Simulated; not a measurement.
Reactions of C₃H₉BSi (`CBC=C[SiH3]`).

Computed with an electronic-structure code on PBE0-D4/def2-TZVP structures; ΔE is electronic, products minus reactants. CCSD(T)/CBS is the MP2 limit (def2-TZVPP, def2-QZVPP) plus CCSD(T) − MP2 in def2-TZVPP, frozen cores. This one scheme is used for every species. Double bonds are as drawn, so ΔE can hold a change between cis and trans. Functionals use def2-TZVPP. def2 core potentials past Kr. For Se, Te outer-core shells are correlated without core-valence functions, which leaves a few kJ/mol of doubt a bond. Scalar relativity is left out up to krypton. One conformer a species, not always the lowest.

```csv
reaction,CCSD(T)/CBS(def2) (kJ/mol)
`CB/C=C/[SiH3]` + `C=CC(=O)Cl` → `B/C=C/[SiH3]` + `C=C(C)C(=O)Cl`,37
`CB/C=C/[SiH3]` + `CCN` → `CBCC` + `N/C=C/[SiH3]`,?
`CB/C=C/[SiH3]` + `O[SiH](F)F` → `CB[SiH](F)F` + `O/C=C/[SiH3]`,221
`CB/C=C/[SiH3]` + CH₃OH → `CBOC` + `C=C[SiH3]`,?
`CB/C=C/[SiH3]` + H₂ → `C=C[SiH3]` + `BC`,4
`CB/C=C/[SiH3]` + `B[Te]C` → `CB[Te]C` + `B/C=C/[SiH3]`,3
`CB/C=C/[SiH3]` + `NC=[Se]` → `CBNC=[Se]` + `C=C[SiH3]`,-102
`CB/C=C/[SiH3]` + `OB1CO1` → `[SiH3]B1CO1` + `CB/C=C/O`,154
```

(1) Fill in the missing values. (An estimate is asked.)

Largest T1 diagnostic: 0.017, for `CBNC=[Se]`.

Results:

(1) The calculation gave: `CB/C=C/[SiH3]` + `CCN` → `CBCC` + `N/C=C/[SiH3]`: -22.2 kJ/mol; `CB/C=C/[SiH3]` + CH₃OH → `CBOC` + `C=C[SiH3]`: -132.5 kJ/mol.

Wall-clock times of runs on species here (2 to 14 atoms): PBE0-D4/def2-TZVPP single point (22 runs), 0.05 to 6 s each; PBE0-D4/def2-TZVP vibrational analysis (19 runs), 0.15 s to 7.5 min each. They ran on 2 to 4 threads of various AMD EPYC, Arm Neoverse and Intel Xeon processors (where recorded). Some hosts were shared with other jobs. The program was a development build.
